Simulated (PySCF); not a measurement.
## U: excitation energy

U [Rn] 5f3 6d1 7s2 (high-spin determinant) → U [Rn] 5f3 6d2 7s1 (high-spin determinant), as a difference of total energies. Computed with PySCF 2.14 in cc-pVDZ-X2C (9s8p6d4f1g, 100 functions), with scalar relativity by spin-free X2C-1e. Correlated levels: valence: [Xe] 4f14 5d10 frozen; valence and next inner shell: [Kr] 4d10 4f14 frozen. The calculations carry no spin-orbit coupling.

| method | excitation energy (eV) |
| --- | --- |
| UHF | 0.230 |
| LDA | 0.852 |
| PBE | 0.656 |
| PBE0 | 0.588 |
| r2SCAN | 0.222 |
| MP2 (valence) | 0.870 |
| SCS-MP2 (valence) | 1.147 |
| MP2 (valence and next inner shell) | 0.945 |
| SCS-MP2 (valence and next inner shell) | 1.197 |

Q: How much does correlation contribute at MP2 (valence and next inner shell)?

A: 0.945 − (0.230) = 0.715 eV, measured against UHF.

A first-order spin-orbit estimate (lowest level to lowest level, LS coupling) adds -0.020 eV.

One determinant can mix LS terms or lose the atom's symmetry, so its energy needn't be that of a pure term.
